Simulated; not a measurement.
**Counterpoise correction, worked out**

The pair of F⁻ (SMILES [F-], atom 1) and C₃H₃N (SMILES C=CC#N, atoms 2–8), both closed shells, in one local arrangement (a lower one may exist), relaxed at PBE0-D4/def2-TZVPD:

```tsv
atom	x (Å)	y (Å)	z (Å)
F1	-0.2953	0.8463	-2.9378
C2	0.4698	0.1173	-0.5212
C3	-0.4304	-0.0984	0.4456
C4	-0.0935	-0.4930	1.7707
N5	0.1644	-0.8138	2.8516
H6	1.5208	-0.0214	-0.2638
H7	0.1569	0.4393	-1.5938
H8	-1.4928	0.0239	0.2487
```

Program: an electronic-structure code. Basis: def2-TZVPPD. Cores are frozen in the correlated methods.

CCSD(T) total energies in eV:

| system | geometry | basis functions | energy |
| --- | --- | --- | --- |
| pair | pair | all | -7355.92221 |
| F⁻ | as in the pair | all (partner as ghosts) | -2714.29551 |
| C₃H₃N | as in the pair | all (partner as ghosts) | -4640.50130 |
| F⁻ | as in the pair | its own | -2714.25079 |
| C₃H₃N | as in the pair | its own | -4640.49576 |
| F⁻ | free (PBE0-D4 minimum) | its own | -2714.25079 |
| C₃H₃N | free (PBE0-D4 minimum) | its own | -4640.60977 |

(1) Work out the interaction energy with and without the counterpoise correction, the superposition error, and the binding energy from the relaxed fragments.

The T1 diagnostic stays at or below 0.023. The restricted Hartree–Fock reference is unstable towards an unrestricted one at one or more of these structures.

Results:

(1) Without correction: -7355.92221 − (-2714.25079) − (-4640.49576) = -1.17566 eV.
With correction (each fragment in the whole basis): -7355.92221 − (-2714.29551) − (-4640.50130) = -1.12540 eV = -25.95 kcal/mol.
The superposition error is the difference, 0.05026 eV, 4 % of the uncorrected value: each fragment borrows its partner's functions.
Deformation from the free shapes: 0.00000 eV for F⁻ and 0.11401 eV for C₃H₃N.
Binding energy from relaxed fragments: -1.12540 + 0.00000 + 0.11401 = -1.01139 eV = -23.32 kcal/mol (electronic, without zero-point energy; negative means bound). For comparison, the corrected interaction energy by CCSD(T) at an estimated basis limit (MP2 extrapolated from triple and quadruple zeta, plus CCSD(T) − MP2 in triple zeta) is -1.182 eV; triple zeta with the correction binds less.

For scale, one of the runs: CCSD(T)/def2-TZVPPD, 239 basis functions, launched by `dft run in.yaml --threads 4 --pin off --events-out ev --progress --plain --max-ram 9574MiB`. The run took 120 s on 4 CPU threads of an Arm Neoverse V2 (shared host), with 4.9 GiB of host memory at its peak.
